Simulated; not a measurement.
A set of 12 reactions (redistribution), with CCSD(T)/CBS values in kJ/mol:

| reaction | ΔE |
| --- | --- |
| `C[O][Sn]([OH])([F])[Cl]` + `[CH3][Mg][F]` → `C[O][Sn]([OH])([F])[F]` + `[CH3][Mg][Cl]` | 17.2 |
| `CC1NB1N` + `SC#C[TeH]` → `CC1NB1S` + `NC#C[TeH]` | 43.1 |
| `C[Si](C)(C)[O][Cu]` + `[CH3][Zn][Br]` → `[Cu][Br]` + `[CH3][Zn][O][Si](C)(C)C` | -45.5 |
| `Cl[CH2][GeH2][SeH]` + `C[O][Al]([CH3])[OH]` → `C[O][GeH2][SeH]` + `[CH3][Al]([OH])[CH2]Cl` | 83.8 |
| `[OH][GaH][F]` + `CC(C)[NH][Hf]([F])([Cl])[Cl]` → `CC(C)[NH][GaH][F]` + `[OH][Hf]([F])([Cl])[Cl]` | -48.5 |
| `[CH3][Al]([GaH2])[Br]` + `BCC(C)C` → `C[CH](C)[Al]([CH3])[Br]` + `B[CH2][GaH2]` | -22.6 |
| `[F][Al]([SH])[O][SiH3]` + `[CH3][Sn]([F])([F])[F]` → `[F][Sn]([F])([F])[SiH3]` + `C[O][Al]([F])[SH]` | 174.7 |
| `C[SiH2]N[SiH2]F` + `[BH2][GaH][SiH3]` → `[BH2][GaH][SiH2]C` + `F[SiH2]N[SiH3]` | 11.6 |
| `CBOCO` + `N=C[SiH2][SeH]` → `OCOB[SeH]` + `C[SiH2]C=N` | 11.7 |
| `Cl[CH2][GeH2][SeH]` + `O=C[SiH](O)Cl` → `O=[CH][GeH2][SeH]` + `O[SiH](Cl)CCl` | -11.3 |
| `C[SiH2][SiH2]F` + `F[SiH2][CH2][SnH2][F]` → `C[SiH2][SiH2][SiH2]F` + `F[CH2][SnH2][F]` | 259.8 |
| `CC[O][SbH][CH3]` + `[CH3][GeH]([F])[SiH3]` → `[CH3][SbH][SiH3]` + `CC[O][GeH]([CH3])[F]` | -63.9 |

Calculated with an electronic-structure code (gas phase, PBE0-D4/def2-TZVP geometries, no zero-point term in ΔE). CBS: MP2 limit from def2 TZ/QZ plus the TZ coupled-cluster correction, frozen cores. This one scheme is used for every species. DFT in def2-TZVPP. B3LYP here is the variant with VWN-RPA as its local correlation; programs differ in this. Elements past krypton have def2 core potentials. For Br, Ga, Ge, Hf, Mg, Sb, Se, Sn, Te outer-core shells are correlated without core-valence functions, which leaves a few kJ/mol of doubt a bond. Scalar relativity is left out up to krypton. Each species was taken in one conformer, which may not be the lowest. Close contacts that the SMILES don't draw, and that count in the energies: Cl···Al 2.60 Å in `[CH3][Al]([OH])[CH2]Cl`.

Question: Give the mean, mean absolute and largest difference (level minus CCSD(T)/CBS, kJ/mol) for: PBE-D4, PBE0-D4, B3LYP-D4, ωB97M-V, B2PLYP, r2SCAN, PBE0, HF/def2-TZVPP, MP2/def2-TZVPP, SCS-MP2/def2-TZVPP, CCSD/def2-TZVPP, CCSD(T)/def2-TZVPP, MP2/def2-QZVPP, CCSD/CBS(def2). (Best estimate.)

Answer: Computed: 
```csv
level,mean,mean absolute,largest
PBE-D4,-6.2,10.9,-41.0
PBE0-D4,-5.1,6.6,-28.3
B3LYP-D4,-2.7,5.2,-20.4
ωB97M-V,-2.1,2.9,-7.9
B2PLYP,-1.1,2.0,-6.6
r2SCAN,-3.9,5.3,-16.0
PBE0,-5.3,7.1,-27.6
HF/def2-TZVPP,-1.3,8.3,18.4
MP2/def2-TZVPP,1.7,5.6,13.4
SCS-MP2/def2-TZVPP,1.4,3.4,7.5
CCSD/def2-TZVPP,-0.4,2.2,-6.1
CCSD(T)/def2-TZVPP,-0.8,2.1,6.3
MP2/def2-QZVPP,2.4,5.5,17.7
CCSD/CBS(def2),0.4,1.9,3.5
```

The largest T1 diagnostic in the set is 0.025, for `C[Si](C)(C)[O][Cu]` (customary mark 0.02).

CCSD(T)/CBS is a level of theory with its own doubt, and the functionals carry their triple-zeta basis error, so these figures describe this set and don't rank the functionals.

Wall times of runs on species here (2 to 19 atoms): PBE-D4/def2-TZVPP single point (47 runs), 0.75 to 17 s each on 2 to 4 threads, plus one NVIDIA H100 GPU for 9 of the runs; B3LYP-D4/def2-TZVPP single point (47 runs), 0.95 to 17 s each on 2 to 4 threads, plus one NVIDIA H100 GPU for 9 of the runs; wB97M-V/def2-TZVPP single point (47 runs), 3 to 23 s each on 2 to 4 threads, plus one NVIDIA H100 GPU for 9 of the runs; CCSD(T)/def2-QZVPP single point (5 runs), 8.5 s to 1.7 min each on 2 to 4 threads, plus one NVIDIA H100 GPU for 3 of the runs; PBE0-D4/def2-TZVP relaxation (47 runs), 2.9 s to 3.4 min each on 2 to 4 threads, plus one NVIDIA H100 GPU for 15 of the runs; PBE0-D4/def2-TZVP vibrational analysis (29 runs), 12 s to 4.3 min each on 2 to 4 threads, plus one NVIDIA H100 GPU for 6 of the runs. They ran on various AMD EPYC, Arm Neoverse and Intel Xeon processors (where recorded). Some hosts and some GPUs were shared, so the times are rough. The program was a development build.
